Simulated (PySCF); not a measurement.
Someone meant to run MP2/6-31G in PySCF on H₂AlO₂ (SMILES [OH][Al+][OH]), charge +1, singlet, at a GFN2-xTB geometry (such geometries of metal compounds can be far from the true shape).

Input for PySCF:
```python
from pyscf import gto, scf, mp

mol = gto.M(
    atom='''
Al    0.001321    0.023369    0.005604
O     1.237463    0.111111   -1.016951
H     1.881588    0.603802   -1.537268
O    -1.244159   -0.229572    0.988542
H    -1.845195    0.040093    1.691683
''',
    basis='6-31g',
    charge=1,
    spin=0,
    verbose=4,
)

mf = scf.RHF(mol)
mf.max_cycle = 2
mf.kernel()

pt = mp.MP2(mf)
pt.kernel()
print('E(MP2) = %.10f' % pt.e_tot)
```

It wrote (shortened):

```
[INPUT]  5 H     -1.845195000000   0.040093000000   1.691683000000 AA   -3.486913196417   0.075764789512   3.196817559583 Bohr   0.0

nuclear repulsion = 95.5214224497695
number of shells = 21
number of NR pGTOs = 98
number of NR cGTOs = 35
basis = 6-31g
ecp = {}

******** <class 'pyscf.scf.hf.RHF'> ********
method = RHF
initial guess = minao
damping factor = 0
level_shift factor = 0
DIIS = <class 'pyscf.scf.diis.CDIIS'>
diis_start_cycle = 1
diis_space = 8
diis_damp = 0
SCF conv_tol = 1e-09
SCF conv_tol_grad = None
SCF max_cycles = 2
direct_scf = True
direct_scf_tol = 1e-13
Set gradient conv threshold to 3.16228e-05
Initial guess from minao.
init E= -392.926593560766
  HOMO = -0.519323861102244  LUMO = -0.133475320951699  gap/eV = 10.49947
cycle= 1 E= -392.460936311716  delta_E= 0.466  |g|= 0.59  |ddm|= 2.06
  HOMO = -0.666469656702489  LUMO = -0.196078174612757  gap/eV = 12.80000
cycle= 2 E= -392.512004311251  delta_E= -0.0511  |g|= 0.362  |ddm|= 0.672
SCF not converged.
SCF energy = -392.512004311251

******** <class 'pyscf.mp.mp2.RMP2'> ********
nocc = 15, nmo = 35
Init E(MP2) = -0.279061575317298
cycle = 1  E_corr(MP2) = -0.285972913898045  dE = -0.00691133858  norm(t2) = 0.00812685
cycle = 2  E_corr(MP2) = -0.286228925531018  dE = -0.000256011633  norm(t2) = 0.000342925
cycle = 3  E_corr(MP2) = -0.286238797323677  dE = -9.87179266e-06  norm(t2) = 1.52971e-05
cycle = 4  E_corr(MP2) = -0.286238799013436  dE = -1.68975911e-09  norm(t2) = 1.79089e-07
E(RMP2) = -392.798243110264  E_corr = -0.286238799013436
E(SCS-RMP2) = -392.790737627899  E_corr = -0.278733316648159
E_corr(same-spin) = -0.0747152794245741
E_corr(oppo-spin) = -0.211523519588862
E(MP2) = -392.7982431103
```

Question: Why isn't this the intended calculation, and what should change?

Answer: The correlated step ran on an unconverged SCF. The run doesn't converge: `SCF not converged.`. Mend: converge the SCF first.
```diff
 mf = scf.RHF(mol)
-mf.max_cycle = 2
 mf.kernel()
```
The mended run converges to -392.81655 Eh.
